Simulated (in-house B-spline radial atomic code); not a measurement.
Settings and results of a run for Fm⁷⁺ (an excited or competing configuration). Level of theory: Dirac-Hartree-Fock, average of configuration, Fermi nucleus of rms radius 5.88517 fm; calculated with a B-spline radial code for spherical atoms.

Command:
```bash
python run_scf.py task.json out
```
Settings (nuclear radius in fm, mass in u):
```
Z                100
configuration    [Xe] 4f14 5d9 5f7 6s2 6p6 9g1
hamiltonian      dirac
method           hf
spin_polarised   False
nucleus          fermi
rms_radius       5.88517
atomic_mass      257.09511
speed_of_light   137.035999084
```

Output (hartree, bohr):
```
 radial grid: 75 intervals, B-splines of order 8, outer radius 47.9221 bohr

 iter        energy (Eh)    residual
    1      -34809.415091    2.41e+00
    2      -34836.318513    6.08e-01
    3      -34842.527497    2.01e-01
    4      -34843.057433    7.49e-02
    5      -34843.116311    2.06e-02
    6      -34843.123582    6.10e-03
    7      -34843.124356    4.18e-04
    8      -34843.124359    1.22e-04
    9      -34843.124359    3.14e-06
   10      -34843.124359    4.37e-07

 total energy                    -34843.12436
 kinetic                           44818.5733
 electron-nucleus                 -91510.4149
 electron-electron                 11848.7173

 first-order corrections (not in the total)
   Gaunt                            57.2354
   retardation                      -5.9672
   frequency dependence             -1.5090
   self-energy                      49.2353
   Uehling                         -14.0861
   Wichmann-Kroll                    0.8181
   recoil                            0.0403

 orbital      occ     eigenvalue          <r>       <r^2>       <1/r>       <r^4>     <1/r^3>       r_max    small
 1s1/2      2.000     -5261.4065    0.0120051 0.000205098     143.397 1.24188e-07           -    0.006923  1.55e-01
 2s1/2      2.000     -1026.9622     0.049464  0.00297539     37.0055  1.6083e-05           -     0.04252  3.72e-02
 2p1/2      2.000      -992.5950    0.0395666  0.00201049      37.001 8.96371e-06           -     0.02957  3.74e-02
 2p3/2      4.000      -777.5568    0.0509132  0.00316351     25.1062 1.97547e-05     47947.3     0.03957  3.05e-02
 3s1/2      2.000      -273.2163     0.129292   0.0193102     13.3223 0.000569893           -      0.1206  1.29e-02
 3p1/2      2.000      -257.4782     0.120906   0.0172062     13.2324 0.000476532           -      0.1111  1.29e-02
 3p3/2      4.000      -206.4036     0.141115   0.0231977     10.0843 0.000845343     12381.3      0.1306  1.09e-02
 3d3/2      4.000      -182.1141     0.121262   0.0172685     9.96579 0.000526292     2210.67     0.09991  1.07e-02
 3d5/2      6.000      -172.3695     0.127078   0.0188378     9.38969  0.00061569     1615.98       0.105  1.02e-02
 4s1/2      2.000       -78.4098     0.278911   0.0879624     5.70401   0.0110568           -      0.2675  4.83e-03
 4p1/2      2.000       -71.0716     0.276022   0.0868631     5.59565   0.0110293           -      0.2628  4.73e-03
 4p3/2      4.000       -57.0383     0.313424    0.111645     4.54783   0.0180927     3444.98      0.2991  4.00e-03
 4d3/2      4.000       -45.4989     0.307649    0.109047     4.36355   0.0182116     588.181      0.2861  3.76e-03
 4d5/2      6.000       -42.9928     0.318552    0.116679     4.16093   0.0207708     417.649      0.2963  3.58e-03
 5s1/2      2.000       -22.4345     0.567598    0.359853     2.57569    0.179948           -      0.5445  1.65e-03
 5p1/2      2.000       -19.2881     0.584122    0.382788     2.46829    0.206983           -      0.5554  1.56e-03
 5p3/2      4.000       -15.6161     0.658587    0.486075      2.0819    0.333436     878.799      0.6253  1.29e-03
 4f5/2      6.000       -27.8009     0.301307    0.105371     3.91457   0.0191644     107.718      0.2476  3.22e-03
 4f7/2      8.000       -27.1140      0.30649    0.108869     3.83886     0.02038     99.7228       0.252  3.14e-03
 5d3/2      3.600       -10.9273     0.714108    0.577219     1.87756    0.490747     132.071      0.6604  1.09e-03
 5d5/2      5.400       -10.3578     0.738464    0.616841     1.80019    0.559868     92.4772      0.6823  1.03e-03
 5f5/2      3.000        -5.1092     0.904143    0.945314     1.42541     1.45868     16.2045      0.7765  6.80e-04
 5f7/2      4.000        -5.0121     0.919728    0.977942     1.39817     1.56097     14.8429      0.7892  6.59e-04
 6s1/2      2.000        -6.9096      1.16755     1.51382     1.16518     3.16431           -       1.104  4.83e-04
 6p1/2      2.000        -5.7327      1.24359     1.72124     1.08561     4.12904           -       1.167  4.33e-04
 6p3/2      4.000        -4.8817      1.40426     2.18941    0.930579     6.63271     191.716        1.32  3.45e-04
 9g7/2      0.444        -0.4213      12.7976     187.369    0.123541     46821.4   0.0454063       14.92  1.83e-05
 9g9/2      0.556        -0.4214      12.7965     187.283    0.123288       46763   0.0447248       14.91  1.82e-05
```

Cost of the run: 2.4 s on 1 thread of Arm Neoverse V1 (shared host).

For the Dirac Hamiltonian the kinetic term is c α·p + (β - 1)c².
